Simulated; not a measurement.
Reactions of C₃H₇BSSi, SMILES `C#CSB[SiH2]C`.

Computed with an electronic-structure code on PBE0-D4/def2-TZVP structures; ΔE is electronic, products minus reactants. CCSD(T)/CBS adds triple-zeta CCSD(T) − MP2 to the extrapolated MP2 energy (def2 sets, frozen cores). This one scheme is used for every species. One conformer a species, not always the lowest. Close contacts that the SMILES don't draw, and that count in the energies: Cl···B 2.17 Å in `C[SiH2]BCCl`.

**Question.** Order these by ΔE at CCSD(T)/CBS, lowest first. (Best estimate.)
A. `C#CSB[SiH2]C` + `BO` → `BO[SiH2]C` + `BSC#C`
B. `C#CSB[SiH2]C` + `CCN` → `CB[SiH2]C` + `C#CSCN`
C. `C#CSB[SiH2]C` + `S[SiH2]Cl` → `C[SiH2]S[SiH2]Cl` + `BSC#C`
D. `C#CSB[SiH2]C` + `O=CCCl` → `C[SiH2]BCCl` + `C#CSC=O`
E. `C#CSB[SiH2]C` + acetylene → `C#CB[SiH2]C` + `C#CS`
F. `C#CSB[SiH2]C` + H₂O → `C#CO` + `C[SiH2]BS`
G. `C#CSB[SiH2]C` + `CBS` → `CBS[SiH2]C` + `BSC#C`

**Answer.** A (-96.0 kJ/mol), C (-73.0 kJ/mol), G (-64.3 kJ/mol), E (+17.4 kJ/mol), F (+29.5 kJ/mol), D (+41.4 kJ/mol), B (+53.6 kJ/mol).

Largest T1 diagnostic: 0.017, for `C#CSC=O`.

Wall-clock times of runs on species here (3 to 14 atoms): PBE0-D4/def2-TZVP relaxation (20 runs), 0.8 s to 1.7 min each; PBE0-D4/def2-TZVP vibrational analysis (16 runs), 0.8 s to 4.9 min each. They ran on 2 to 4 threads of various AMD EPYC, Arm Neoverse and Intel Xeon processors (where recorded). Some hosts were shared, and the program was a development build.
